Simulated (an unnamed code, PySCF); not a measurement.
C4H7BO2, SMILES C(=C)=COB(O)C. Atoms are numbered in the order given.

```xyz
14

C      3.3656    -0.5817     0.5239
C      2.1707    -0.1836     0.1681
C      0.9898     0.2462    -0.2162
O     -0.1779    -0.2741     0.2791
B     -1.4176     0.1633    -0.1120
C     -2.6816    -0.5582     0.4949
O     -1.4757     1.1793    -1.0243
H      3.8979    -0.1242     1.3675
H      3.8831    -1.3937    -0.0026
H      0.8864     1.0470    -0.9562
H     -2.4597    -0.9928     1.4810
H     -2.9819    -1.3930    -0.1641
H     -3.5562     0.1061     0.5919
H     -2.3758     1.4367    -1.2502
```

Coordinates come from a B3LYP-D3(BJ)/def2-SVP optimisation. This is a generated structure with no PubChem entry under its InChIKey; it may be hypothetical. One conformer was computed; it need not be the lowest.

Two levels are set side by side: PBE-D3(BJ)/def2-SVP (unnamed code) and B3LYP-D3(BJ)/def2-SVP (unnamed code). Each level has its own optimised geometry; the coordinates shown are those of the second. Frequencies come from the Hessian of PySCF at each geometry. Differences are taken from unrounded values.

```json
[
 {"quantity": "mean bond length (Å)", "B3LYP-D3(BJ)": "1.221"},
 {"quantity": "bond C1–C2 (Å)", "B3LYP-D3(BJ)": "1.309"},
 {"quantity": "bond C2–C3 (Å)", "B3LYP-D3(BJ)": "1.314"},
 {"quantity": "bond C3–O4 (Å)", "B3LYP-D3(BJ)": "1.371"},
 {"quantity": "bond O4–B5 (Å)", "B3LYP-D3(BJ)": "1.372"},
 {"quantity": "bond B5–C6 (Å)", "B3LYP-D3(BJ)": "1.577"},
 {"quantity": "bond B5–O7 (Å)", "B3LYP-D3(BJ)": "1.367"},
 {"quantity": "bond C1–H8 (Å)", "B3LYP-D3(BJ)": "1.097"},
 {"quantity": "bond C1–H9 (Å)", "B3LYP-D3(BJ)": "1.097"},
 {"quantity": "bond C3–H10 (Å)", "B3LYP-D3(BJ)": "1.095"},
 {"quantity": "bond C6–H11 (Å)", "B3LYP-D3(BJ)": "1.100"},
 {"quantity": "bond C6–H12 (Å)", "B3LYP-D3(BJ)": "1.105"},
 {"quantity": "bond C6–H13 (Å)", "B3LYP-D3(BJ)": "1.103"},
 {"quantity": "bond O7–H14 (Å)", "B3LYP-D3(BJ)": "0.963"},
 {"quantity": "highest harmonic wavenumber (cm⁻¹)", "B3LYP-D3(BJ)": "3884"},
 {"quantity": "mean harmonic wavenumber (cm⁻¹)", "B3LYP-D3(BJ)": "1308"},
 {"quantity": "zero-point energy (kcal/mol)", "B3LYP-D3(BJ)": "67.30"}
]
```

### Question
What does PBE-D3(BJ) give, and how far is it from B3LYP-D3(BJ)? (Estimate from the structure and the level; the computed values follow.)

### Answer

| quantity | PBE-D3(BJ) | PBE-D3(BJ) minus B3LYP-D3(BJ) |
|---|---|---|
| mean bond length (Å) | 1.228 | 0.008 |
| bond C1–C2 (Å) | 1.316 | 0.007 |
| bond C2–C3 (Å) | 1.323 | 0.009 |
| bond C3–O4 (Å) | 1.376 | 0.005 |
| bond O4–B5 (Å) | 1.382 | 0.011 |
| bond B5–C6 (Å) | 1.580 | 0.003 |
| bond B5–O7 (Å) | 1.375 | 0.009 |
| bond C1–H8 (Å) | 1.106 | 0.008 |
| bond C1–H9 (Å) | 1.106 | 0.008 |
| bond C3–H10 (Å) | 1.105 | 0.009 |
| bond C6–H11 (Å) | 1.106 | 0.006 |
| bond C6–H12 (Å) | 1.111 | 0.006 |
| bond C6–H13 (Å) | 1.111 | 0.009 |
| bond O7–H14 (Å) | 0.971 | 0.008 |
| highest harmonic wavenumber (cm⁻¹) | 3775 | -109 |
| mean harmonic wavenumber (cm⁻¹) | 1272 | -36 |
| zero-point energy (kcal/mol) | 65.46 | -1.84 |

GGA bonds tend to be longer and softer than those of functionals with exact exchange. Differences between two approximate levels are no errors against the true value.
